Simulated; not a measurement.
A set of 12 reactions (substitution), with CCSD(T)/CBS values in kJ/mol:

```tsv
reaction	ΔE
`CB[SiH2]N` + `O[SiH](F)S[SiH2]Cl` → `CO[SiH](F)S[SiH2]Cl` + `B[SiH2]N`	106.4
`C#CCC#N` + `OCF` → `N#CCOCF` + `C#C`	60.3
`c1cc[c]([GeH2][c]2ccccc2)cc1` + CH₃SH → `CSc1ccccc1` + `[GeH3][c]1ccccc1`	22.9
`NC[TeH]` + `CBO` → `CBOCN` + H₂Te	30.1
`CCC(C)CC(C)C` + `O[SiH3]` → `CC(C)O[SiH3]` + `CCC(C)C`	30.8
`O/C=C\F` + HBr → `F/C=C/Br` + H₂O	-8.7
`O/C=C/[SiH3]` + HI → `[SiH3]/C=C/I` + H₂O	-17.0
`CC(O)F` + `C#CO` → `C#COC` + `OCF`	67.3
`O=COC=S` + `N=C[SiH3]` → `O=C/N=C\[SiH3]` + `OC=S`	2.6
`CCCCCCCC=O` + HBr → `O=CCCBr` + `CCCCC`	14.8
`CC1(C)CC1` + `[AlH2][SH]` → `C[S][AlH2]` + `CC1CC1`	31.8
`O/C=C/[SiH3]` + HI → `O/C=C\I` + SiH₄	40.5
```

Isolated molecules relaxed with PBE0-D4/def2-TZVP; ΔE leaves out vibrations. CBS: MP2 limit from def2 TZ/QZ plus the TZ coupled-cluster correction, frozen cores. This one scheme is used for every species. Double bonds are as drawn, so ΔE can hold a change between cis and trans. DFT in def2-TZVPP. B3LYP here is the variant with VWN-RPA as its local correlation; programs differ in this. def2 core potentials past Kr. For Br, Ge, I, Te outer-core shells are correlated without core-valence functions, which leaves a few kJ/mol of doubt a bond. Scalar relativity is left out up to krypton. Each species was taken in one conformer, which may not be the lowest.

**Question.** Give the mean, mean absolute and largest difference (level minus CCSD(T)/CBS, kJ/mol) for: PBE-D4, r2SCAN-D4, B3LYP-D4, ωB97X-V, ωB97M-V, PBE, PBE0, B3LYP, HF/def2-TZVPP, MP2/def2-TZVPP, CCSD(T)/def2-TZVPP, SCS-MP2/def2-QZVPP, HF/CBS(def2), CCSD/CBS(def2). (An estimate is asked.)

**Answer.** The calculation gave: 
| level | mean | mean absolute | largest |
| --- | --- | --- | --- |
| PBE-D4 | -1.6 | 6.9 | 16.0 |
| r2SCAN-D4 | -0.1 | 6.7 | 19.6 |
| B3LYP-D4 | -2.4 | 6.8 | 15.0 |
| ωB97X-V | -0.1 | 6.5 | 21.8 |
| ωB97M-V | 1.1 | 4.8 | 18.8 |
| PBE | -1.9 | 8.3 | 19.5 |
| PBE0 | 0.1 | 7.4 | 20.8 |
| B3LYP | -2.6 | 8.9 | 21.0 |
| HF/def2-TZVPP | -1.2 | 13.5 | 30.0 |
| MP2/def2-TZVPP | 1.1 | 2.9 | -6.1 |
| CCSD(T)/def2-TZVPP | 0.5 | 3.4 | 8.4 |
| SCS-MP2/def2-QZVPP | -1.0 | 2.2 | -4.1 |
| HF/CBS(def2) | -1.6 | 13.3 | 28.6 |
| CCSD/CBS(def2) | 0.6 | 1.5 | 3.6 |

The largest T1 diagnostic in the set is 0.018, for `O=COC=S` (customary mark 0.02).

CCSD(T)/CBS is a level of theory with its own doubt, and the functionals carry their triple-zeta basis error, so these figures describe this set and don't rank the functionals.

Wall-clock times of runs on species here (2 to 26 atoms): PBE-D4/def2-TZVPP single point (43 runs), 0.25 to 20 s each on 2 to 11 threads, plus one NVIDIA H100 GPU for 9 of the runs; wB97X-V/def2-TZVPP single point (43 runs), 0.5 to 19 s each on 2 to 11 threads, plus one NVIDIA H100 GPU for 9 of the runs; CCSD(T)/def2-QZVPP single point (11 runs), 1.4 to 71 s each on 2 to 4 threads, plus one NVIDIA H100 GPU for one of the runs; PBE0-D4/def2-TZVP vibrational analysis (30 runs), 0.8 s to 4.1 min each on 2 to 4 threads, plus one NVIDIA H100 GPU for one of the runs. They ran on various AMD EPYC, Arm Neoverse and Intel Xeon processors (where recorded). Some hosts and some GPUs were shared, and the program was a development build.
